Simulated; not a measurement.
Reaction (formal exchange of groups at the Si–O bond): `CO[SiH](F)N=C=O` + CH₄ → `C[SiH](F)N=C=O` + CH₃OH

Calculated with an electronic-structure code (gas phase, PBE0-D4/def2-TZVP geometries, no zero-point term in ΔE). CBS: MP2 limit from def2 TZ/QZ plus the TZ coupled-cluster correction, frozen cores. This one scheme is used for every species. DFT in def2-TZVPP. One conformer a species, not always the lowest.

CCSD(T)/CBS gives +1.20 eV.

**Question.** Another level gave +1.22 eV. Which?
A. CCSD/def2-TZVPP
B. PBE0/def2-TZVPP
C. PBE-QIDH/def2-TZVPP
D. HF/def2-TZVPP

**Answer.** A. CCSD/def2-TZVPP 1.22, HF/def2-TZVPP 1.33, PBE-QIDH 1.18, PBE0 1.10 eV.

**Question.** What do rigid-rotor, harmonic-oscillator terms from PBE0-D4/def2-TZVP frequencies (298.15 K, 1 bar) make of the CCSD(T)/CBS value? (Best estimate.)

**Answer.** Computed: ΔZPE = +0.01 eV, ΔH = +1.19 eV, ΔS = 19 J/(mol·K), ΔG = +1.13 eV. Modes under 50 cm⁻¹ make the entropy rough.

Largest T1 diagnostic among the species: 0.014.

From BLYP to BHLYP (50 % exact exchange), in def2-TZVPP and without D4, ΔE moves by +0.08 eV. Leaving LDA and LC-ωPBE aside and taking each functional with its dispersion term where it has one, the values, not all of them listed here, spread over 0.20 eV, from PBE-D4 to BHLYP-D4. LDA lies +0.05 eV from PBE without D4. In def2-TZVPP, CCSD(T) changes the Hartree–Fock value by −0.11 eV (the triples alone add −0.01 eV) and MP2 changes it by −0.09 eV.

CCSD(T)/CBS has its own doubt, a few kJ/mol and more with outer-core shells, so smaller differences from it don't rank the levels.

Wall times of runs on species here (5 to 11 atoms): PBE-D4/def2-TZVPP single point (4 runs), 0.3 to 12 s each on 2 to 4 threads, plus one NVIDIA H100 GPU for one of the runs; PBE0-D4/def2-TZVP vibrational analysis (4 runs), 1.7 s to 2.2 min each on 2 to 4 threads, plus one NVIDIA H100 GPU for one of the runs. They ran on AMD EPYC 7R13 or Arm Neoverse V2 (where recorded). Some hosts and some GPUs were shared, so the times are rough. The program was a development build.
